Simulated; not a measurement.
A set of 12 reactions (redistribution), with CCSD(T)/CBS values in kJ/mol:

```csv
reaction,ΔE
`FBOC[SiH3]` + `B[Se][SiH2]C` → `B[Se][SiH2][SiH3]` + `CCOBF`,11.2
`B/C=C/C` + `FC[Se][AlH2]` → `B[Se]CF` + `C/C=[CH]/[AlH2]`,56.2
`[NH2][W](=[O])(=[O])[F]` + `CC1=CC(C(F)(F)F)=[O+][Ti-]([OH])([F])([Cl])[O]1` → `[NH2][W](=[O])(=[O])[OH]` + `CC1=CC(C(F)(F)F)=[O+][Ti-]([F])([F])([Cl])[O]1`,-9.4
`C[CH](C)[AlH][OH]` + `O=C(S)[TeH]` → `O=[C](S)[AlH][OH]` + `CC(C)[TeH]`,-6.1
`[SH][Zr]([Cl])([Cl])[Cl]` + `N#[C][Ge]([F])([Cl])[Cl]` → `[F][Zr]([SH])([Cl])[Cl]` + `N#[C][Ge]([Cl])([Cl])[Cl]`,-22.9
`C=NB(F)Cl` + `[F][SnH]([SiH3])[Cl]` → `C=NBF` + `[F][Sn]([SiH3])([Cl])[Cl]`,-21.0
`C[O][Y]([CH3])[F]` + `N[SiH](N)O` → `[CH3][Y]([OH])[F]` + `CO[SiH](N)N`,2.5
`[NH2][W]([NH2])(=[S])=[S]` + `OB(S)S` → `[NH2][W]([OH])(=[S])=[S]` + `NB(S)S`,-9.0
`[SiH3][SiH2][GaH2]` + `CB[CH](F)[AlH2]` → `F[CH]([AlH2])[SiH2][SiH3]` + `C[BH][GaH2]`,83.7
`[CH3][AlH][SiH2]CF` + `BO[SiH2]F` → `FC[SiH2][SiH2]F` + `B[O][AlH][CH3]`,-4.3
`CN([SiH2]O)[SiH2]O` + `[F][Mg][O][SiH3]` → `CN([SiH2]O)[SiH](O)F` + `[MgH][O][SiH3]`,9.6
`[Cl][Sn]([Cl])([Cl])[Br]` + `[Cl][InH2]` → `[Cl][Sn]([Cl])([Cl])[Cl]` + `[Br][InH2]`,-0.9
```

Program: an electronic-structure code. Geometries: PBE0-D4/def2-TZVP. ΔE: electronic, gas phase. CBS: MP2 limit from def2 TZ/QZ plus the TZ coupled-cluster correction, frozen cores. This one scheme is used for every species. Double bonds are as drawn, so ΔE can hold a change between cis and trans. DFT in def2-TZVPP. B3LYP here is the variant with VWN-RPA as its local correlation; programs differ in this. Elements past krypton have def2 core potentials. For Br, Ga, Ge, In, Mg, Se, Sn, Te, Ti, W, Y, Zr outer-core shells are correlated without core-valence functions, which leaves a few kJ/mol of doubt a bond. Scalar relativity is left out up to krypton. One conformer a species, not always the lowest. Close contacts that the SMILES don't draw, and that count in the energies: Al···F 2.01 Å in `FC[Se][AlH2]`; F···Al 2.06 Å in `[CH3][AlH][SiH2]CF`.

(1) Give the mean, mean absolute and largest difference (level minus CCSD(T)/CBS, kJ/mol) for: PBE-D4, PBE0-D4, B3LYP-D4, B2PLYP, PBE, r2SCAN, HF/def2-TZVPP, MP2/def2-TZVPP, CCSD/def2-TZVPP, CCSD(T)/def2-TZVPP, HF/def2-QZVPP, MP2/def2-QZVPP, SCS-MP2/def2-QZVPP, CCSD/CBS(def2). (An estimate is asked.)

The largest T1 diagnostic in the set is 0.022, for `[NH2][W](=[O])(=[O])[OH]` (customary mark 0.02).

CCSD(T)/CBS is a level of theory with its own doubt, and the functionals carry their triple-zeta basis error, so these figures describe this set and don't rank the functionals.

Answers

(1) The calculation gave: 
```tsv
level	mean	mean absolute	largest
PBE-D4	-0.7	7.4	19.0
PBE0-D4	-0.6	6.1	14.9
B3LYP-D4	-2.6	4.0	-11.9
B2PLYP	-0.8	2.9	-8.3
PBE	-0.7	8.2	18.2
r2SCAN	0.8	5.2	14.4
HF/def2-TZVPP	-6.0	7.8	-37.5
MP2/def2-TZVPP	2.4	3.0	6.2
CCSD/def2-TZVPP	-1.0	2.8	7.8
CCSD(T)/def2-TZVPP	0.2	2.7	7.8
HF/def2-QZVPP	-5.6	7.8	-37.4
MP2/def2-QZVPP	2.4	2.6	6.1
SCS-MP2/def2-QZVPP	0.7	2.4	-6.4
CCSD/CBS(def2)	-1.2	1.5	-7.5
```

Wall times of runs on species here (4 to 19 atoms): PBE-D4/def2-TZVPP single point (48 runs), 0.7 to 14 s each on 2 to 11 threads, plus one NVIDIA H100 GPU for 5 of the runs; PBE0-D4/def2-TZVPP single point (48 runs), 0.8 to 15 s each on 2 to 11 threads, plus one NVIDIA H100 GPU for 5 of the runs; CCSD(T)/def2-QZVPP single point (6 runs), 6 to 22 s each on 2 to 4 threads, plus one NVIDIA H100 GPU for 4 of the runs; MP2/def2-QZVPP single point (42 runs), 5.5 to 42 s each on 2 to 11 threads, plus one NVIDIA H100 GPU for 5 of the runs; CCSD(T)/def2-TZVPP single point (48 runs), 2 s to 5.4 min each on 2 to 11 threads, plus one NVIDIA H100 GPU for 8 of the runs; PBE0-D4/def2-TZVP vibrational analysis (36 runs), 5.5 s to 3.8 min each on 2 to 4 threads. They ran on various AMD EPYC, Arm Neoverse and Intel Xeon processors (where recorded). Some hosts and some GPUs were shared, and the program was a development build.
